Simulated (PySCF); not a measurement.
**A survey of ¹⁵N NMR shifts**

[PySCF 2.14.0 with density-fitted response routines: geometry from GFN2-xTB; σ from GIAO-PBE0/pcSseg-1; isolated molecule; relativity neglected; one conformer; averaged over atoms made equivalent by symmetry, fast rotation or ring inversion]

Shieldings were converted by a linear fit to measured shifts: ¹⁵N: δ = -148.07 − 0.921σ (rms 6.3 ppm, 71 shifts vs CH3NO2, solution or neat liquid). A few per cent of atoms miss by over 2 rms, more outside the fitted compound classes.

Give the ¹⁵N shifts of `C=NC(C)(C)CC(F)=C(F)F`, `CCc1cnnc(C)n1`, `CCc1cnns1`, `N#CC1C[SiH2]C1`, `COC(=O)c1nncn1C`, `CC(C)c1cnncn1`, `C=CCn1ncc(C)n1`.

Results:


```
                                                     compound                             environment  δ (ppm)
                                        C=NC(C)(C)CC(F)=C(F)F                          imine nitrogen     -2.7
     [CH3:1][CH2:2][c:3]1[cH:4][n:5][n:6][c:7]([CH3:8])[n:9]1         N5: pyridine-type ring nitrogen     60.2
     [CH3:1][CH2:2][c:3]1[cH:4][n:5][n:6][c:7]([CH3:8])[n:9]1         N6: pyridine-type ring nitrogen     -4.7
     [CH3:1][CH2:2][c:3]1[cH:4][n:5][n:6][c:7]([CH3:8])[n:9]1         N9: pyridine-type ring nitrogen    -96.4
                   [CH3:1][CH2:2][c:3]1[cH:4][n:5][n:6][s:7]1  N5: pyridine-type nitrogen of an azole     48.3
                   [CH3:1][CH2:2][c:3]1[cH:4][n:5][n:6][s:7]1  N6: pyridine-type nitrogen of an azole     26.9
                                               N#CC1C[SiH2]C1                        nitrile nitrogen   -119.1
[CH3:1][O:2][C:3](=[O:4])[c:5]1[n:6][n:7][cH:8][n:9]1[CH3:10]  N6: pyridine-type nitrogen of an azole    -26.7
[CH3:1][O:2][C:3](=[O:4])[c:5]1[n:6][n:7][cH:8][n:9]1[CH3:10]  N7: pyridine-type nitrogen of an azole    -52.2
[CH3:1][O:2][C:3](=[O:4])[c:5]1[n:6][n:7][cH:8][n:9]1[CH3:10]          N9: pyrrole-type ring nitrogen   -211.4
     [CH3:1][CH:2]([CH3:3])[c:4]1[cH:5][n:6][n:7][cH:8][n:9]1         N6: pyridine-type ring nitrogen     64.0
     [CH3:1][CH:2]([CH3:3])[c:4]1[cH:5][n:6][n:7][cH:8][n:9]1         N7: pyridine-type ring nitrogen      3.9
     [CH3:1][CH:2]([CH3:3])[c:4]1[cH:5][n:6][n:7][cH:8][n:9]1         N9: pyridine-type ring nitrogen    -97.0
   [CH2:1]=[CH:2][CH2:3][n:4]1[n:5][cH:6][c:7]([CH3:8])[n:9]1  N5: pyridine-type nitrogen of an azole    -57.0
   [CH2:1]=[CH:2][CH2:3][n:4]1[n:5][cH:6][c:7]([CH3:8])[n:9]1  N9: pyridine-type nitrogen of an azole    -64.7
   [CH2:1]=[CH:2][CH2:3][n:4]1[n:5][cH:6][c:7]([CH3:8])[n:9]1          N4: pyrrole-type ring nitrogen   -138.6
```

Cost: 7 timed runs behind this (PBE0/pcSseg-1 NMR shielding; inputs of 13 to 21 atoms) took 19 s to 1.8 min of wall time each (median 44 s), on one thread of various Arm Neoverse and Intel Xeon processors (where recorded). Some hosts were shared, so the times are rough.
